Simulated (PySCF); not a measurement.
Match the calculated data to a structure.

All candidates are C4H12Si.

| technique | computed result |
| --- | --- |
| Triplet | lowest triplet excitation (Tamm–Dancoff): 6.87 eV [TDA PBE0/def2-SVPD] |
| UV, strongest line | among the 10 lowest singlet transitions: S4 at 8.04 eV (154 nm, f = 0.388) [TDDFT PBE0/def2-SVPD] |
| Rotational structure | rotational constants A, B, C: 4.322, 2.820, 2.819 GHz [PBE0-D3(BJ)/def2-SVP] |
| XPS | Si2p3/2 106.3, C1s 290.2, C1s 290.5 (×3), Si1s 1846.1 eV [ΔSCF SCAN, pcX-2 on the ionised atom, pcseg-1 elsewhere, spin-free X2C, 2p3/2 from a spin–orbit splitting computed afterwards within the 2p shell] |
| Polarisability | 79.7 au [PBE0/def2-SVPD] |
| 13C NMR | chemical shifts (computed TMS as zero) by class: 30.8 (3 C), 22.5 (1 C) ppm [GIAO KT2/pcSseg-2] |

The electronic properties come from PySCF, for the isolated species, density fitting. Levels stand in brackets. Isolated species at its PBE0-D3(BJ)/def2-SVP geometry, gas phase. Each NMR value is the plain mean over a class of atoms that symmetry, rotation or inversion makes alike.

Question: Which candidate is it?
A. `CC[SiH2]CC`
B. `[H][Si](C)(C)CC`
C. `CC(C)(C)[SiH3]`

Answer: C. It is `CC(C)(C)[SiH3]`. Numbering: `[CH3:1][C:2]([CH3:3])([CH3:4])[SiH3:5]`. Its formula, C4H12Si, gives 0 degrees of unsaturation, so no ring and no π bond. 4 carbons fall into 2 classes; from least to most shielded: methyl carbon [C1/C3/C4] (30.8 ppm, 3 C), sp3 carbon bound to silicon [C2] (22.5 ppm). The core levels belong to: Si2p3/2 106.3 eV, SiH3 silicon [Si5]; C1s 290.2 eV, sp3 carbon bound to silicon [C2]; C1s 290.5 eV, methyl carbon [C1/C3/C4]; Si1s 1846.1 eV, SiH3 silicon [Si5]. By its constants the optimised geometry is a nearly prolate symmetric top.

The others, at the same levels:
- `CC[SiH2]CC` fails: its computed core binding energies are Si2p3/2 106.0, C1s 290.0 (×2), C1s 290.6 (×2), Si1s 1845.8 eV, rotational constant A is 13.297 GHz (against 4.322 GHz) and smallest rotational constant is 1.417 GHz (against 2.819 GHz).
- `[H][Si](C)(C)CC` fails: its computed core binding energies are Si2p3/2 105.9, C1s 289.9, C1s 289.9 (×2), C1s 290.5, Si1s 1845.7 eV, rotational constant A is 5.094 GHz (against 4.322 GHz) and smallest rotational constant is 1.879 GHz (against 2.819 GHz).

Each candidate is one conformer, not necessarily the lowest. The conformers computed, where there is a choice (atom-mapped SMILES and torsion angles):
- `[CH3:1][CH2:2][SiH2:3][CH2:4][CH3:5]`: C1–C2–Si3–C4 180°, C2–Si3–C4–C5 180°

Run times: 8 timed runs behind this (inputs of 17 atoms) took 30 s to 1.9 min of wall time each (median 40 s), on one thread of Arm Neoverse V1 (where recorded). Of these: PBE0-D3(BJ)/def2-SVP geometry optimisation (3 runs), 32 to 37 s each; TDDFT PBE0/def2-SVPD, 62 s; KT2/pcSseg-2 NMR shielding, 1.9 min. Each time covers all that its run computed. Some hosts were shared with other jobs, which can slow a run.
